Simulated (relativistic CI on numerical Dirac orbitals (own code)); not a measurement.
## Am I: computed level list

Calculated at this level of theory: Dirac-Coulomb-Breit CI, KLI orbitals optimised for each configuration, model QED, valence Slater integrals scaled by 0.85, configuration energies shifted to the measured levels that pair with them (semi-empirical) (own radial code, finite nucleus).

Configuration list (outside the closed core [Rn]): 5f7 7s2, 5f6 7s2 6d, 5f6 7s2 7p, 5f6 7s2 8p, 5f6 7s2 9s, 5f6 7s2 8s, 5f8 8s, 5f7 8s2, 5f9. Levels of other configurations are missing.

The lowest level is 5f7 7s2 8S°_7/2, with 83 % of that term; Hund's rules for 5f7 7s2 give 8S° with J = 7/2, in agreement.

| No. | Configuration | Term | J | E (cm⁻¹) | % | Landé g | jj configuration (%) |
| --- | --- | --- | --- | --- | --- | --- | --- |
| 1 | 5f7 7s2 | 8S° | 7/2 | 0.0 | 83 | 1.947 | 5f5/2^4 5f7/2^3 (36) |
| 2 | 5f6(7F) 6d | 8H | 3/2 | 10683.6 | 54 | -0.026 | 5f5/2^6 6d3/2 (38) |
| 3 | 5f6(7F) 6d | 8H | 5/2 | 12586.8 | 65 | 0.800 | 5f5/2^5 5f7/2 6d3/2 (39) |
| 4 | 5f6(7F) 6d | 6P | 3/2 | 13326.7 | 32 | 1.960 | 5f5/2^5 5f7/2 6d3/2 (48) |
| 5 | 5f6(7F) 6d | 8H | 7/2 | 14678.6 | 76 | 1.076 | 5f5/2^4 5f7/2^2 6d3/2 (38) |
| 6 | 5f6(7F) 6d | 8G | 1/2 | 15623.1 | 42 | 0.121 | 5f5/2^5 5f7/2 6d3/2 (68) |
| 7 | 5f6(7F) 6d | 8D | 5/2 | 15657.3 | 31 | 1.690 | 5f5/2^4 5f7/2^2 6d3/2 (21) |
| 8 | 5f6(7F) 6d | 8G | 3/2 | 16627.0 | 32 | 1.404 | 5f5/2^4 5f7/2^2 6d3/2 (52) |
| 9 | 5f6(7F) 6d | 8H | 9/2 | 16705.0 | 82 | 1.208 | 5f5/2^4 5f7/2^2 6d3/2 (27) |
| 10 | 5f7 7s2 | 6P° | 7/2 | 16847.3 | 20 | 1.403 | 5f7/2 (60) |
| 11 | 5f6(7F) 6d | 8F | 1/2 | 18144.1 | 51 | 2.514 | 5f5/2^4 5f7/2^2 6d3/2 (57) |
| 12 | 5f6(7F) 6d | 8D | 7/2 | 18317.3 | 36 | 1.598 | 5f5/2^5 5f7/2 6d5/2 (36) |
| 13 | 5f6(7F) 6d | 8G | 5/2 | 18355.1 | 35 | 1.492 | 5f5/2^4 5f7/2^2 6d3/2 (31) |
| 14 | 5f6(7F) 6d | 8H | 11/2 | 18619.1 | 83 | 1.282 | 5f5/2^3 5f7/2^3 6d3/2 (24) |
| 15 | 5f7 7s2 | 6P° | 5/2 | 19058.3 | 50 | 1.692 | 5f5/2^5 5f7/2^2 (43) |
| 16 | 5f6(7F) 6d | 8F | 3/2 | 19767.1 | 57 | 1.722 | 5f5/2^4 5f7/2^2 6d3/2 (37) |
| 17 | 5f7 7s2 | 6I° | 7/2 | 19923.8 | 52 | 0.740 | 5f5/2^5 5f7/2^2 (57) |
| 18 | 5f6(7F) 6d | 8D | 3/2 | 20059.8 | 41 | 2.123 | 5f5/2^5 5f7/2 6d5/2 (28) |
| 19 | 5f6(7F) 6d | 8G | 7/2 | 20166.5 | 36 | 1.509 | 5f5/2^4 5f7/2^2 6d3/2 (30) |
| 20 | 5f6(7F) 6d | 8H | 13/2 | 20432.2 | 80 | 1.325 | 5f5/2^3 5f7/2^3 6d3/2 (19) |
| 21 | 5f7 7s2 | 6P° | 3/2 | 20624.8 | 63 | 2.174 | 5f5/2^4 5f7/2^3 (45) |
| 22 | 5f6(7F) 6d | 8D | 9/2 | 20855.4 | 45 | 1.567 | 5f5/2^4 5f7/2^2 6d5/2 (44) |
| 23 | 5f6(5D) 7p‡ | 6F° | 1/2 | 21073.0 | 26 | 0.555 | 5f5/2^6 7p1/2 (59) |
| 24 | 5f7 7s2 | 6I° | 9/2 | 21204.0 | 62 | 0.932 | 5f5/2^5 5f7/2^2 (54) |
| 25 | 5f6(7F) 6d | 8F | 5/2 | 21262.9 | 49 | 1.444 | 5f5/2^3 5f7/2^3 6d3/2 (32) |
| 26 | 5f6(7F) 6d | 6H | 5/2 | 21494.9 | 45 | 0.666 | 5f5/2^5 5f7/2 6d5/2 (26) |
| 27 | 5f6(7F) 6d | 8G | 9/2 | 21826.6 | 38 | 1.485 | 5f5/2^3 5f7/2^3 6d3/2 (26) |
| 28 | 5f6(7F) 6d | 8H | 15/2 | 22195.6 | 73 | 1.349 | 5f5/2^3 5f7/2^3 6d5/2 (22) |
| 29 | 5f7 7s2 | 6I° | 17/2 | 22466.7 | 74 | 1.255 | 5f5/2^4 5f7/2^3 (37) |
| 30 | 5f7 7s2 | 6I° | 11/2 | 22628.8 | 77 | 1.052 | 5f5/2^4 5f7/2^3 (46) |
| 31 | 5f6(7F) 6d | 8F | 7/2 | 22629.6 | 52 | 1.517 | 5f5/2^3 5f7/2^3 6d3/2 (36) |
| 32 | 5f6(7F) 6d | 8D | 11/2 | 22717.3 | 70 | 1.570 | 5f5/2^3 5f7/2^3 6d5/2 (19) |
| 33 | 5f6(3P) 6d | 4F | 3/2 | 23016.7 | 20 | 0.982 | 5f5/2^6 6d3/2 (23) |
| 34 | 5f6(7F) 6d | 6P | 5/2 | 23286.8 | 55 | 1.789 | 5f5/2^4 5f7/2^2 6d5/2 (27) |
| 35 | 5f7 7s2 | 6I° | 13/2 | 23354.8 | 80 | 1.152 | 5f5/2^4 5f7/2^3 (42) |
| 36 | 5f6(7F) 7p‡ | 6D° | 1/2 | 23392.3 | 34 | 1.774 | 5f5/2^5 5f7/2 7p1/2 (65) |
| 37 | 5f6(7F) 6d | 8G | 11/2 | 23450.8 | 55 | 1.419 | 5f5/2^4 5f7/2^2 6d5/2 (26) |
| 38 | 5f7 7s2 | 6I° | 15/2 | 23591.5 | 83 | 1.219 | 5f5/2^4 5f7/2^3 (49) |
| 39 | 5f6(7F) 7p‡ | 8G° | 3/2 | 23665.0 | 43 | 1.166 | 5f5/2^5 5f7/2 7p1/2 (64) |
| 40 | 5f6(7F) 6d | 8F | 9/2 | 23778.2 | 53 | 1.485 | 5f5/2^3 5f7/2^3 6d3/2 (32) |
| 41 | 5f6(7F) 6d | 6H | 7/2 | 23889.4 | 63 | 0.921 | 5f5/2^4 5f7/2^2 6d5/2 (35) |
| 42 | 5f6(7F) 6d | 8H | 17/2 | 24253.0 | 74 | 1.375 | 5f5/2^3 5f7/2^3 6d5/2 (34) |
| 43 | 5f7 7s2 | 6D° | 9/2 | 24254.7 | 55 | 1.401 | 5f5/2^4 5f7/2^3 (61) |
| 44 | 5f6(7F) 6d | 8P | 5/2 | 24416.7 | 71 | 2.171 | 5f5/2^4 5f7/2^2 6d5/2 (27) |
| 45 | 5f6(7F) 6d | 8F | 11/2 | 24720.8 | 55 | 1.462 | 5f5/2^3 5f7/2^3 6d3/2 (24) |
| 46 | 5f6(7F) 6d | 8G | 13/2 | 25055.8 | 63 | 1.380 | 5f5/2^3 5f7/2^3 6d5/2 (24) |
| 47 | 5f6(7F) 6d | 6F | 1/2 | 25121.2 | 21 | 1.055 | 5f5/2^4 5f7/2^2 6d5/2 (38) |
| 48 | 5f6(7F) 6d | 8F | 13/2 | 25708.8 | 67 | 1.470 | 5f5/2^3 5f7/2^3 6d5/2 (19) |
| 49 | 5f6(7F) 7p‡ | 6D° | 3/2 | 25918.2 | 36 | 1.732 | 5f5/2^4 5f7/2^2 7p1/2 (52) |
| 50 | 5f6(7F) 6d | 6H | 9/2 | 25973.8 | 67 | 1.099 | 5f5/2^4 5f7/2^2 6d5/2 (33) |
| 51 | 5f6(7F) 6d | 6F | 5/2 | 26157.0 | 19 | 1.229 | 5f5/2^4 5f7/2^2 6d5/2 (32) |
| 52 | 5f6(7F) 7p‡ | 8G° | 5/2 | 26173.9 | 53 | 1.299 | 5f5/2^4 5f7/2^2 7p1/2 (55) |
| 53 | 5f6(7F) 6d | 8G | 15/2 | 26204.4 | 50 | 1.376 | 5f5/2^3 5f7/2^3 6d5/2 (24) |
| 54 | 5f7 7s2 | 6D° | 7/2 | 26241.6 | 39 | 1.479 | 5f5/2^4 5f7/2^3 (37) |
| 55 | 5f6(5D) 6d | 6G | 3/2 | 26498.8 | 24 | 0.830 | 5f5/2^4 5f7/2^2 6d3/2 (22) |
| 56 | 5f6(7F) 6d | 6P | 7/2 | 26644.9 | 65 | 1.631 | 5f5/2^3 5f7/2^3 6d5/2 (25) |
| 57 | 5f6(7F) 6d | 8P | 7/2 | 26874.0 | 79 | 1.874 | 5f5/2^4 5f7/2^2 6d5/2 (19) |
| 58 | 5f6(7F) 7p‡ | 8F° | 3/2 | 27129.8 | 17 | 1.481 | 5f5/2^6 7p3/2 (53) |
| 59 | 5f7 7s2 | 6D° | 1/2 | 27251.7 | 85 | 3.173 | 5f5/2^4 5f7/2^3 (42) |
| 60 | 5f7 7s2 | 6D° | 5/2 | 27670.0 | 28 | 1.599 | 5f5/2^3 5f7/2^4 (27) |
| 61 | 5f6(7F) 6d | 6H | 11/2 | 27745.0 | 63 | 1.203 | 5f5/2^3 5f7/2^3 6d5/2 (30) |
| 62 | 5f6(7F) 6d | 6G | 3/2 | 27847.6 | 33 | 0.895 | 5f5/2^5 5f7/2 6d5/2 (23) |
| 63 | 5f7 7s2 | 6I° | 7/2 | 27879.5 | 19 | 1.083 | 5f5/2^4 5f7/2^3 (39) |
| 64 | 5f6(7F) 6d | 6F | 1/2 | 27933.8 | 33 | 1.485 | 5f5/2^4 5f7/2^2 6d5/2 (33) |
| 65 | 5f7 7s2 | 6D° | 3/2 | 27957.5 | 55 | 1.910 | 5f5/2^4 5f7/2^3 (39) |
| 66 | 5f6(5D) 6d | 6G | 5/2 | 27967.8 | 23 | 1.022 | 5f5/2^4 5f7/2^2 6d5/2 (20) |
| 67 | 5f6(7F) 7p‡ | 6D° | 5/2 | 28257.9 | 14 | 1.290 | 5f5/2^5 5f7/2^2 (31) |
| 68 | 5f6(7F) 7p‡ | 8G° | 7/2 | 28483.3 | 57 | 1.342 | 5f5/2^4 5f7/2^2 7p1/2 (38) |
| 69 | 5f6(7F) 6d | 8P | 9/2 | 28619.5 | 74 | 1.709 | 5f5/2^3 5f7/2^3 6d3/2 (25) |
| 70 | 5f6(5L) 6d | 6M | 13/2 | 28663.8 | 24 | 1.024 | 5f5/2^5 5f7/2 6d3/2 (34) |

Energies count from the lowest computed level; ° marks odd parity. Percentages are summed over parent terms; the parents shown are those of the largest component, closed shells are left out there. Filled j subshells are mostly left out of the jj labels. The list stops below the first level whose count of f electrons has no measured partner. ‡ marks configurations that were not tied to measured data.

The mean weight of the leading LS term, summed over parents, in these 70 levels is 51 %, and that of the leading jj configuration (from the same eigenvectors) 37 %, so LS coupling describes them better.

Configurations whose levels could be paired with our table of measured levels were shifted onto them, all but the ground configuration, by the median error of their levels; single terms can still be off by 1,000 to 2,000 cm⁻¹ or more, and rates follow the energies as ν³ (E1, M1) or ν⁵ (E2). The others borrow a shift and can be off by several thousand cm⁻¹ or more. The fine structure of a lone outer electron comes out too small, for d and f at times inverted, and misplaced configurations move strength between like terms. 2 of the 16 excited levels that our extract of the measured tables holds in this range could be paired (the sources list more); they are missed by 491 cm⁻¹ on average and 595 at most, after the shifts were fitted to these levels, and levels without a partner can miss by more. Some levels of the ground configuration have no partner and can miss by 10 % or more.

LS names give the leading component of a level, which can be under half, so a name can repeat, a term be missing and a line seem to break the LS rules.

The run behind this took 24 s on one thread (processor not recorded).
